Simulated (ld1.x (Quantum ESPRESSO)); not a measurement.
# radium (Ra): TM pseudisation with BP86, scalar-relativistic reference atom.

Ra, norm-conserving Troullier–Martins (Kleinman–Bylander form), made with ld1.x (Quantum ESPRESSO) 7.5 (BP86, scalar-relativistic). Core [Rn], reference 6d0 7s2 7p0. Waves: 7p (bound, empty): rc 4.20 bohr; 6d (bound, empty): rc 3.20 bohr; 7s (bound): rc 3.25 bohr. Local part: the s channel. Core correction: none.

Poles of the logarithmic derivatives, all-electron (AE) and pseudo (PS). s: poles at 0.4, 3.5 (AE) and 0.3, 1.3, 4.0 (PS) Ry. p: poles at -1.2, 1.2, 4.6 (AE) and 0.9 (PS) Ry. d: poles at 0.2, 2.5 (AE) and 0.2, 2.8 (PS) Ry. Test radius 4.56 bohr.

* Cutoffs needed: 6 Ry and 12 Ry (the cutoffs (Ry, on a coarse ladder) from which the occupation-weighted sum of valence levels, in a spherical-Bessel basis at the reference potential, stays within 10 and 1 mRy of its value at 400 Ry)
* Ghost test: no extra level below or beside the all-electron valence levels (p, d, s, f tested) (spherical-Bessel basis up to 400 Ry, 20 bohr box)
* Largest excitation error: +333 meV (all-electron minus pseudo) for 6d1 7s0 7p0, out of 7 test configurations

The run behind this took 4.4 s of wall time on one thread (processor not recorded).
